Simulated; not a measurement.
The indium ion In3+, 46 electrons, occupied as [Ar] 3d10 4s1 4p6 4d10 5d1 (not the ground configuration). Method: Dirac Kohn-Sham, PBEsol, spin-unpolarised, spherical densities, finite nucleus; open shells fill j = l - 1/2 first; Fermi nuclear charge, rms radius 4.6156 fm; computed with a radial shooting solver on a logarithmic mesh with Libxc functionals.

Normalised radial functions P(r) = r R(r) (large component), r in bohr:

| r | 4p1/2 | 5s1/2 | 5d3/2 |
|---|---|---|---|
| 0.00102 | 0.0023 | 0.0209 | 0.0000 |
| 0.001584 | 0.0041 | 0.0306 | 0.0000 |
| 0.00246 | 0.0075 | 0.0440 | 0.0000 |
| 0.003851 | 0.0145 | 0.0621 | 0.0000 |
| 0.005979 | 0.0284 | 0.0832 | 0.0001 |
| 0.009284 | 0.0557 | 0.1035 | 0.0004 |
| 0.01441 | 0.1073 | 0.1123 | 0.0012 |
| 0.02256 | 0.1979 | 0.0895 | 0.0037 |
| 0.03503 | 0.3242 | 0.0145 | 0.0110 |
| 0.05439 | 0.4340 | -0.1057 | 0.0298 |
| 0.08446 | 0.3754 | -0.1841 | 0.0701 |
| 0.1322 | -0.0329 | -0.0662 | 0.1326 |
| 0.2053 | -0.5816 | 0.2089 | 0.1703 |
| 0.3187 | -0.5034 | 0.2092 | 0.0897 |
| 0.4948 | 0.5006 | -0.2479 | -0.1316 |
| 0.7745 | 1.2172 | -0.3545 | -0.2874 |
| 1.203 | 0.7859 | 0.3345 | -0.1135 |
| 1.867 | 0.1919 | 0.8070 | 0.3116 |
| 2.899 | 0.0141 | 0.4981 | 0.6085 |
| 4.538 | 0.0002 | 0.0961 | 0.4272 |
| 7.046 | 0.0000 | 0.0038 | 0.0925 |
| 10.94 | 0.0000 | 0.0000 | 0.0038 |

4p1/2: eigenvalue -123.64 eV, 2 radial nodes at r = 0.129, 0.409 bohr, <r> = 0.889 bohr, 90 % of the charge inside 1.31 bohr. 5s1/2 (empty): eigenvalue -37.774 eV, 4 radial nodes at r = 0.0372, 0.148, 0.400, 1.00 bohr, <r> = 2.12 bohr, 90 % of the charge inside 3.06 bohr. 5d3/2: eigenvalue -17.226 eV, 2 radial nodes at r = 0.389, 1.37 bohr, <r> = 3.44 bohr, 90 % of the charge inside 4.96 bohr.

The calculation behind this took 0.16 s on one thread (processor not recorded).
